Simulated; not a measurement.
Program: an electronic-structure code.

The input (input.yaml):

```yaml
crystal:
  periodic: [false, false, false]
  atoms:
    - { symbol: "N", position_ang: [-1.539609, -0.006304, -0.825517] }
    - { symbol: C, position_ang: [-0.445736, 0.788657, -0.664052] }
    - { symbol: C, position_ang: [0.715495, 0.527441, -0.054975] }
    - { symbol: C, position_ang: [1.078487, -0.719119, 0.657351] }
    - { symbol: F, position_ang: [0.306084, -1.761359, 0.305218] }
    - { symbol: Br, position_ang: [0.915579, -0.528958, 2.628309] }
    - { symbol: H, position_ang: [-1.608746, -0.854359, -0.305291] }
    - { symbol: H, position_ang: [-2.402579, 0.436039, -1.055283] }
    - { symbol: H, position_ang: [-0.542177, 1.759268, -1.136582] }
    - { symbol: H, position_ang: [1.472453, 1.298542, -0.048559] }
    - { symbol: H, position_ang: [2.11615, -0.996948, 0.519981] }
basis:
  gaussian: { orbitals: def2-SVP }
hamiltonian:
  xc: hf
neb:
  order_check: false
  images: 0
  f_tol: 0.03
  max_iterations: 8
  final_atoms:
    - { symbol: "N", position_ang: [-1.84795384, 0.54330163, -1.08646073] }
    - { symbol: C, position_ang: [-0.6198355, 0.5017722, -0.86710887] }
    - { symbol: C, position_ang: [-0.07421527, 0.33232236, 0.52682705] }
    - { symbol: C, position_ang: [0.99815803, -0.73230759, 0.58344086] }
    - { symbol: F, position_ang: [0.50506115, -1.9091107, 0.17475769] }
    - { symbol: Br, position_ang: [1.69548861, -0.94203942, 2.38856706] }
    - { symbol: H, position_ang: [-0.89231159, 0.07595044, 1.19694311] }
    - { symbol: H, position_ang: [-2.04716992, 0.68381816, -2.06447447] }
    - { symbol: H, position_ang: [0.12495802, 0.60659332, -1.66409602] }
    - { symbol: H, position_ang: [0.36114949, 1.27629449, 0.86127981] }
    - { symbol: H, position_ang: [1.86207182, -0.49369488, -0.02907548] }
  initial_path:
    images:
      - { positions_ang: [[-1.539609, -0.006304, -0.825517], [-0.445736, 0.788657, -0.664052], [0.715495, 0.527441, -0.054975], [1.078487, -0.719119, 0.657351], [0.306084, -1.761359, 0.305218], [0.915579, -0.528958, 2.628309], [-1.608746, -0.854359, -0.305291], [-2.402579, 0.436039, -1.055283], [-0.542177, 1.759268, -1.136582], [1.472453, 1.298542, -0.048559], [2.11615, -0.996948, 0.519981]] }
      - { positions_ang: [[-1.51795392, -0.05524451, -0.91287319], [-0.47570081, 0.77694875, -0.68634074], [0.64716336, 0.51882663, -0.03333723], [1.04433009, -0.74277385, 0.65810273], [0.18016712, -1.75694126, 0.37375141], [1.01314844, -0.50878575, 2.60504509], [-1.25099041, -0.69434527, -0.24185892], [-2.4038454, 0.40281332, -1.09381346], [-0.58603161, 1.76374843, -1.12318353], [1.39716265, 1.30443965, 0.03776909], [2.0179515, -1.06578615, 0.43733876]] }
      - { positions_ang: [[-1.49629884, -0.10418502, -1.00022937], [-0.50566563, 0.7652405, -0.70862949], [0.57883172, 0.51021225, -0.01169945], [1.01017319, -0.7664287, 0.65885445], [0.05425024, -1.75252351, 0.44228482], [1.11071789, -0.48861349, 2.58178117], [-0.89323483, -0.53433153, -0.17842684], [-2.4051118, 0.36958764, -1.13234393], [-0.62988623, 1.76822885, -1.10978506], [1.32187229, 1.31033731, 0.12409717], [1.91975299, -1.13462431, 0.35469652]] }
      - { positions_ang: [[-1.47464377, -0.15312553, -1.08758556], [-0.53563044, 0.75353226, -0.73091823], [0.51050008, 0.50159788, 0.00993832], [0.97601628, -0.79008355, 0.65960618], [-0.07166663, -1.74810577, 0.51081823], [1.20828733, -0.46844124, 2.55851726], [-0.53547924, -0.3743178, -0.11499476], [-2.40637821, 0.33636196, -1.17087439], [-0.67374084, 1.77270928, -1.09638659], [1.24658194, 1.31623496, 0.21042526], [1.82155449, -1.20346246, 0.27205428]] }
      - { positions_ang: [[-1.59908046, 0.07901686, -1.08721062], [-0.56369879, 0.66961224, -0.77631511], [0.31559496, 0.44517271, 0.18223456], [0.98339687, -0.7708249, 0.63421774], [0.12057596, -1.80177408, 0.39879805], [1.37068776, -0.6263073, 2.50186719], [-0.65442336, -0.22422838, 0.32231786], [-2.28664211, 0.45218069, -1.46874108], [-0.40750789, 1.38400396, -1.28562307], [0.95143779, 1.30292147, 0.42737678], [1.83506027, -0.96687327, 0.1716777]] }
      - { positions_ang: [[-1.72351715, 0.31115924, -1.08683567], [-0.59176715, 0.58569222, -0.82171199], [0.12068984, 0.38874753, 0.35453081], [0.99077745, -0.75156624, 0.6088293], [0.31281855, -1.85544239, 0.28677787], [1.53308818, -0.78417336, 2.44521712], [-0.77336747, -0.07413897, 0.75963048], [-2.16690601, 0.56799943, -1.76660778], [-0.14127493, 0.99529864, -1.47485955], [0.65629364, 1.28960798, 0.64432829], [1.84856604, -0.73028407, 0.07130111]] }
      - { positions_ang: [[-1.84795384, 0.54330163, -1.08646073], [-0.6198355, 0.5017722, -0.86710887], [-0.07421527, 0.33232236, 0.52682705], [0.99815803, -0.73230759, 0.58344086], [0.50506115, -1.9091107, 0.17475769], [1.69548861, -0.94203942, 2.38856706], [-0.89231159, 0.07595044, 1.19694311], [-2.04716992, 0.68381816, -2.06447447], [0.12495802, 0.60659332, -1.66409602], [0.36114949, 1.27629449, 0.86127981], [1.86207182, -0.49369488, -0.02907548]] }
```

Launched with:

```bash
$ dft run input.yaml --threads 2 --pin off --max-ram 3072MiB --backend cpu --events-out ev --progress --plain --runs-dir out
```

Task: What happens when this is run?

Result: The program refused the input.

```
Error: 2 input errors — fix all and re-run
  1. invalid value for `neb.images`: must be ≥ 1; got 0
  2. invalid value for `neb.initial_path`: its number of entries is 7 where neb.images is 0 — a listed band holds both endpoints and every movable image in path order, neb.images + 2 = 2 entries, and is never re-spaced: set neb.images to 5, or list 2 entries
```

The run behind this (11 atoms in its input) lasted 0.03 s of wall time on 2 threads of Intel Xeon 6975P-C (Granite Rapids). The host was shared, so the time is rough. The program was a development build.
